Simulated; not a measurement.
Values are calculated unless marked as measured or tabulated.
Mc I, configuration [Rn] 5f14 6d10 7s2 7p3 (a chosen configuration; the ground configuration is not known).

Level of theory: scalar-relativistic Kohn-Sham, LDA (Slater exchange, Perdew-Wang correlation), spin-polarised, spherical densities, finite nucleus; open shells are filled with parallel spins first (spin-orbit coupling, left out, can overturn this in heavy ions); Fermi nuclear charge, rms radius 6.1 fm (estimated from 0.836 A^(1/3) + 0.57 fm) (a radial shooting solver on a logarithmic mesh with Libxc functionals).

Energy parts (hartree):
total: -50402.6224
kinetic: 68361.5671
electron-nucleus: -135822.0495
Hartree: 17752.9198
exchange-correlation: -695.0599

Orbitals (lengths in bohr, moments of r in powers of bohr; <r^-3> diverges for s and p1/2):
| orbital | occ. | eigenvalue (hartree) | <r^-3> | <1/r> | <r^2> |
|---|---|---|---|---|---|
| 1s up | 1 | -7596.179 | - | 201.0 | 0.0001277 |
| 1s down | 1 | -7596.178 | - | 201.0 | 0.0001277 |
| 2s up | 1 | -1567.820 | - | 47.43 | 0.001849 |
| 2s down | 1 | -1567.819 | - | 47.43 | 0.001849 |
| 2p up | 3 | -1154.420 | 132300 | 32.56 | 0.001989 |
| 2p down | 3 | -1154.419 | 132300 | 32.56 | 0.001989 |
| 3s up | 1 | -423.1635 | - | 16.75 | 0.01211 |
| 3s down | 1 | -423.1631 | - | 16.75 | 0.01211 |
| 3p up | 3 | -313.3292 | 35230 | 12.76 | 0.01491 |
| 3p down | 3 | -313.3287 | 35230 | 12.76 | 0.01491 |
| 3d up | 5 | -250.3268 | 2963 | 11.41 | 0.01282 |
| 3d down | 5 | -250.3264 | 2963 | 11.41 | 0.01282 |
| 4s up | 1 | -122.6711 | - | 7.302 | 0.05404 |
| 4s down | 1 | -122.6705 | - | 7.302 | 0.05404 |
| 4p up | 3 | -87.17705 | 10350 | 5.819 | 0.06984 |
| 4p down | 3 | -87.17640 | 10350 | 5.819 | 0.06984 |
| 4d up | 5 | -63.25543 | 823.7 | 5.187 | 0.07545 |
| 4d down | 5 | -63.25477 | 823.7 | 5.187 | 0.07545 |
| 4f up | 7 | -41.54074 | 193.4 | 4.817 | 0.06768 |
| 4f down | 7 | -41.54011 | 193.4 | 4.817 | 0.06768 |
| 5s up | 1 | -32.85540 | - | 3.476 | 0.2059 |
| 5s down | 1 | -32.85431 | - | 3.476 | 0.2059 |
| 5p up | 3 | -20.91824 | 3034 | 2.800 | 0.2809 |
| 5p down | 3 | -20.91710 | 3034 | 2.800 | 0.2809 |
| 5d up | 5 | -12.10461 | 215.1 | 2.395 | 0.3579 |
| 5d down | 5 | -12.10320 | 215.2 | 2.395 | 0.3579 |
| 5f up | 7 | -4.11134 | 38.25 | 1.973 | 0.4976 |
| 5f down | 7 | -4.10949 | 38.25 | 1.973 | 0.4975 |
| 6s up | 1 | -6.49597 | - | 1.606 | 0.8251 |
| 6s down | 1 | -6.49318 | - | 1.606 | 0.8251 |
| 6p up | 3 | -3.16057 | 655.2 | 1.231 | 1.295 |
| 6p down | 3 | -3.15727 | 655.8 | 1.232 | 1.293 |
| 6d up | 5 | -0.80397 | 29.70 | 0.8785 | 2.497 |
| 6d down | 5 | -0.79148 | 30.23 | 0.8858 | 2.443 |
| 7s up | 1 | -0.69686 | - | 0.6215 | 4.796 |
| 7s down | 1 | -0.66236 | - | 0.6314 | 4.669 |
| 7p up | 3 | -0.18051 | 53.08 | 0.3873 | 11.96 |
| 7p down | 0 | -0.12948 | 52.49 | 0.3816 | 12.88 |

The highest occupied level is 7p up at -4.912 eV. Spin moment in Bohr magnetons: 3. The spin density at the nucleus is -142.1 e/bohr^3 (1s -4.2, 2s 1.7, 3s 0.8, 4s 0.0, 5s 0.2, 6s -0.4, 7s -140.2).

Run time: the calculation behind this took 0.36 s (wall time) on one thread (processor not recorded).
